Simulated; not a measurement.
Ionisation of neutral bohrium, [Rn] 5f14 6d5 7s2, to [Rn] 5f14 6d4 7s2 as the strength of local exchange is varied. All-electron calculation, scalar-relativistic Kohn-Sham, Slater X-alpha exchange (alpha = 2/3 is LDA exchange), no correlation, spin-unpolarised, spherical densities, finite nucleus; Fermi nuclear charge, rms radius 5.97 fm (estimated from 0.836 A^(1/3) + 0.57 fm). Program: a radial shooting solver on a logarithmic mesh with Libxc functionals.

[
 {"alpha": "0.572", "E(Bh) (hartree)": "-41363.2971", "exchange (hartree)": "-508.5949", "IE (eV)": "6.619", "-e of the level emptied (eV)": "2.704 (6d)", "<r> of it (bohr)": "2.313"},
 {"alpha": "0.659", "E(Bh) (hartree)": "-41441.6144", "exchange (hartree)": "-587.1198", "IE (eV)": "7.530", "-e of the level emptied (eV)": "3.453 (6d)", "<r> of it (bohr)": "2.245"},
 {"alpha": "0.667", "E(Bh) (hartree)": "-41448.8239", "exchange (hartree)": "-594.3560", "IE (eV)": "7.616", "-e of the level emptied (eV)": "3.525 (6d)", "<r> of it (bohr)": "2.239"},
 {"alpha": "0.681", "E(Bh) (hartree)": "-41461.4436", "exchange (hartree)": "-607.0254", "IE (eV)": "7.769", "-e of the level emptied (eV)": "3.652 (6d)", "<r> of it (bohr)": "2.229"},
 {"alpha": "0.691", "E(Bh) (hartree)": "-41470.4601", "exchange (hartree)": "-616.0799", "IE (eV)": "7.878", "-e of the level emptied (eV)": "3.744 (6d)", "<r> of it (bohr)": "2.222"},
 {"alpha": "0.736", "E(Bh) (hartree)": "-41511.0601", "exchange (hartree)": "-656.8753", "IE (eV)": "8.380", "-e of the level emptied (eV)": "4.168 (6d)", "<r> of it (bohr)": "2.191"},
 {"alpha": "0.915", "E(Bh) (hartree)": "-41672.9712", "exchange (hartree)": "-819.9632", "IE (eV)": "10.513", "-e of the level emptied (eV)": "6.010 (6d)", "<r> of it (bohr)": "2.082"}
]

NIST Atomic Spectra Database: 7.7 +/- 0.5 eV (semi-empirical). The Delta-SCF value meets it near alpha = 0.67. Spin polarisation and multiplet splitting are left out, so open shells lie too high by an amount that depends on their filling. Spin-orbit splitting is averaged out at the scalar-relativistic level.

Beside tabulated values, note that spin-unpolarised runs miss the spin-polarisation part of the exchange energy of open shells, and scalar-relativistic runs lack spin-orbit coupling.

Cost: 14 timed runs behind this needed 0.23 to 0.25 s of wall time each (median 0.24 s), on one thread (processor not recorded).
